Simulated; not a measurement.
`CO[SiH](Cl)[GeH3]` + `[NH2][GeH3]` → `[GeH3][NH][GeH3]` + `CO[SiH2]Cl`  (cleavage of the Ge–Si bond)

Computed with an electronic-structure code on PBE0-D4/def2-TZVP structures; ΔE is electronic, products minus reactants. CCSD(T)/CBS is the MP2 limit (def2-TZVPP, def2-QZVPP) plus CCSD(T) − MP2 in def2-TZVPP, frozen cores. DFT in def2-TZVPP. B3LYP here is the variant with VWN-RPA as its local correlation; programs differ in this. HSE06 is defined as in plane-wave codes. For Ge outer-core shells are correlated without core-valence functions, which leaves a few kJ/mol of doubt a bond. Scalar relativity is left out up to krypton. One conformer a species, not always the lowest.

```tsv
level	ΔE (kJ/mol)
B3LYP-D4	0.3
PBE	13.0
r2SCAN	3.7
PBE0	7.3
B3LYP	-0.6
HSE06	7.3
BHLYP	-8.7
MP2/def2-QZVPP	-11.7
```

Problem. What does CCSD(T)/CBS give? (Estimate.)

Solution. The calculation gave: -4.9 kJ/mol. The listed levels differ from it by 5.2, 17.9, 8.6, 12.2, 4.3, 12.2, -3.8, -6.8 kJ/mol.

Largest T1 diagnostic among the species: 0.012.

In def2-TZVPP, CCSD(T) changes the Hartree–Fock value by +13.7 kJ/mol (the triples alone add +1.2 kJ/mol) and MP2 changes it by +8.9 kJ/mol. From PBE to PBE0 (25 % exact exchange), in def2-TZVPP and without D4, ΔE moves by −5.6 kJ/mol. At CCSD(T), def2-SVP lies −13.3 kJ/mol from the extrapolated value and def2-TZVPP −4.0 kJ/mol.

CCSD(T)/CBS has its own doubt, a few kJ/mol and more with outer-core shells, so smaller differences from it don't rank the levels.

Wall times of runs on species here (7 to 12 atoms): CCSD(T)/def2-SVP single point (4 runs), 1.4 to 6 s each on 2 to 4 threads, plus one NVIDIA H100 GPU for one of the runs; PBE0-D4/def2-TZVP vibrational analysis (3 runs), 38 s to 2 min each on 2 to 4 threads. The processor wasn't recorded. Some GPUs were shared, and the program was a development build.
